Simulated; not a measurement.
Question: The oganesson ion Og7+ is in [Rn] 5f14 6d10 7s1. Method: scalar-relativistic Kohn-Sham, BLYP, spin-polarised, spherical densities, finite nucleus; Fermi nuclear charge, rms radius of each element as measured or else 0.836 A^(1/3) + 0.57 fm; computed with a radial shooting solver on a logarithmic mesh with Libxc functionals. Open shells are filled with parallel spins first. One electron is removed from 5f, 6p, 6d, 7s in turn, with full relaxation. Which removal costs least, and what does each cost?

Answer: 7s 108.02 eV; 6d 121.35 eV; 6p 200.27 eV; 5f 248.25 eV. The 7s electron leaves first.

Time and hardware: 5 timed runs behind this needed 0.28 to 0.32 s of wall time each (median 0.29 s), on one thread (processor not recorded).
